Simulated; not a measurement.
Species: Pu LXXXV. Configuration: [He] 2s2 2p5.75 3p0.25 (fractional occupations, a model configuration).

All-electron calculation, Dirac Kohn-Sham, revPBE, spin-unpolarised, spherical densities, point nucleus; open shells fill j = l - 1/2 first. Program: a radial shooting solver on a logarithmic mesh with Libxc functionals.

Energy parts (eV):
total: -517363.62
kinetic: 686969.52
electron-nucleus: -1229072.59
Hartree: 29961.36
exchange-correlation: -5221.91

Orbitals (lengths in bohr, moments of r in powers of bohr; r(90%) holds 90 % of the orbital's charge):
orbital,occ.,eigenvalue (eV),<r>,<r^2>,r(90%)
1s1/2,2,-131150.0,0.01319,0.0002450,0.0245
2s1/2,2,-31454.73,0.05383,0.003498,0.0851
2p1/2,2,-30789.96,0.04340,0.002389,0.0735
2p3/2,3.75,-26374.26,0.05350,0.003475,0.0867
3s1/2,0,-12989.34,0.1312,0.01980,0.193
3p1/2,0.25,-12764.20,0.1217,0.01736,0.183
3p3/2,0,-11523.98,0.1366,0.02165,0.203
3d3/2,0,-11288.65,0.1154,0.01540,0.176
3d5/2,0,-11013.78,0.1199,0.01651,0.182
4p1/2,0,-6902.038,0.2354,0.06338,0.338
4p3/2,0,-6393.417,0.2553,0.07430,0.364
4f5/2,0,-6143.560,0.2071,0.04783,0.301
4f7/2,0,-6092.619,0.2100,0.04905,0.304

The highest occupied level is 3p1/2 at -12764.2 eV. The configuration is held as typed, so some empty levels lie below it. Summed over all electrons, <r^2> = 0.02963 bohr^2, which gives a Langevin (diamagnetic) susceptibility term of -0.0235 x 10^-6 cm^3/mol. The density falls to 0.001 e/bohr^3 at r = 0.35 bohr.

Run time: the run behind this needed 0.06 s of wall time on one thread (processor not recorded).
